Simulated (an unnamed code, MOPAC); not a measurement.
Molecule: C$_{3}$H$_{7}$Si, charge 0, multiplicity 2. SMILES: C=[C]C[SiH3]

Atoms: C1, C2, C3, Si4, H5, H6, H7, H8, H9, H10, H11. Bonds: C1-C2, C1-H5, C1-H6, C2-C3, C3-Si4, C3-H7, C3-H8, Si4-H9, Si4-H10, Si4-H11.

Bond lengths (Å) and angles (degrees) optimised at PM3 with MOPAC; HF/3-21G with the unnamed code; HF/6-31G* with the unnamed code; B3LYP/6-31G* with the unnamed code, each started from the B3LYP-D3(BJ)/def2-TZVP structure (unnamed code) of the last column. A row stands for all coordinates that are equal there; 11 of 25 kinds are shown. 6-31G* holds six Cartesian d functions.

| coordinate | PM3 | HF/3-21G | HF/6-31G* | B3LYP/6-31G* | B3LYP-D3(BJ)/def2-TZVP |
|---|---|---|---|---|---|
| C1-C2 | 1.302 | 1.326 | 1.325 | 1.315 | 1.306 |
| C1-H5 | 1.088 | 1.079 | 1.081 | 1.097 | 1.093 |
| C1-H6 | 1.087 | 1.074 | 1.076 | 1.089 | 1.085 |
| C2-C3 | 1.415 | 1.486 | 1.484 | 1.468 | 1.458 |
| C3-Si4 | 1.892 | 1.929 | 1.902 | 1.909 | 1.898 |
| C3-H7 | 1.104 | 1.086 | 1.088 | 1.099 | 1.095 |
| C3-H8 | 1.104 | 1.089 | 1.091 | 1.106 | 1.102 |
| Si4-H9 | 1.493 | 1.487 | 1.476 | 1.486 | 1.480 |
| C1-C2-C3 | 157.3 | 136.6 | 137.2 | 141.3 | 141.7 |
| C2-C3-Si4 | 105.1 | 111.7 | 112.6 | 111.9 | 111.8 |
| C2-C1-H5 | 124.7 | 121.9 | 121.6 | 121.9 | 121.4 |

Mean signed difference of all 10 bond lengths from B3LYP-D3(BJ)/def2-TZVP: PM3 -0.001 Å, HF/3-21G 0.006 Å, HF/6-31G* 0.000 Å, B3LYP/6-31G* 0.007 Å.
